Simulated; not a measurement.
`C[Si](O)(S)Cl` + `BF` → `C[Si](O)(S)BF` + HCl  (formal exchange of groups at the Si–Cl bond)

Computed with an electronic-structure code on PBE0-D4/def2-TZVP structures; ΔE is electronic, products minus reactants. CCSD(T)/CBS is the MP2 limit (def2-TZVPP, def2-QZVPP) plus CCSD(T) − MP2 in def2-TZVPP, frozen cores. This one scheme is used for every species. Functionals use def2-TZVPP. B3LYP here is the variant with VWN-RPA as its local correlation; programs differ in this. One conformer a species, not always the lowest.

`C[Si](O)(S)Cl`:

Z-matrix (Å, degrees):
```
C
Si 1 1.844
H 1 1.093 2 110.3
H 1 1.092 2 109.9 3 -119.5
H 1 1.091 2 110.5 3 120.2
O 2 1.634 1 106.6 3 62.1
S 2 2.132 1 114.7 3 -62.2
Cl 2 2.058 1 110.2 3 -177.6
H 6 0.959 2 117.2 1 -176.3
H 7 1.345 2 93.2 1 62.5
```

`BF`:

```xyz
4

B     0.022    0.042    0.016
F    -0.559   -1.065   -0.398
H     1.209    0.026    0.169
H    -0.673    0.997    0.214
```

`C[Si](O)(S)BF`:

```xyz
12

C     0.165   -1.540   -0.747
Si    0.133    0.213   -0.117
O     0.326    1.328   -1.314
S     1.740    0.284    1.319
B    -1.516    0.692    0.958
F    -1.868    1.956    1.116
H    -0.029   -2.247    0.063
H     1.136   -1.785   -1.185
H    -0.599   -1.681   -1.515
H     1.161    1.333   -1.787
H     1.525    1.568    1.654
H    -2.174   -0.122    1.555
```

HCl:

Z-matrix (Å, degrees):
```
Cl
H 1 1.279
```

CCSD(T)/CBS gives +143.8 kJ/mol.

(1) Another level gave +152.3 kJ/mol. Which?
A. B3LYP/def2-TZVPP
B. MP2/def2-TZVPP
C. PBE/def2-TZVPP
D. B2PLYP/def2-TZVPP

Largest T1 diagnostic among the species: 0.013.

Results:

(1) B. MP2/def2-TZVPP 152.3, B2PLYP 145.1, B3LYP 139.4, PBE 127.8 kJ/mol.

From PBE to PBE0 (25 % exact exchange), in def2-TZVPP and without D4, ΔE moves by +8.1 kJ/mol. In def2-TZVPP, CCSD(T) changes the Hartree–Fock value by −17.1 kJ/mol (the triples alone add −1.1 kJ/mol) and MP2 changes it by −4.8 kJ/mol.

CCSD(T)/CBS has its own doubt, a few kJ/mol and more with outer-core shells, so smaller differences from it don't rank the levels.

Wall-clock times of runs on species here (2 to 12 atoms): PBE0-D4/def2-TZVPP single point (4 runs), 0.2 to 2.9 s each on 2 to 4 threads, plus one NVIDIA H100 GPU for one of the runs; CCSD(T)/def2-TZVPP single point (4 runs), 0.25 s to 2.2 min each on 2 to 4 threads, plus one NVIDIA H100 GPU for one of the runs; CCSD(T)/def2-QZVPP single point (2 runs), 0.95 to 4.8 s each on 2 threads; PBE0-D4/def2-TZVP relaxation (4 runs), 0.65 to 29 s each on 2 to 4 threads, plus one NVIDIA H100 GPU for one of the runs. They ran on AMD EPYC 7R13 or Arm Neoverse V2 (where recorded). Some hosts and some GPUs were shared, so the times are rough. The program was a development build.
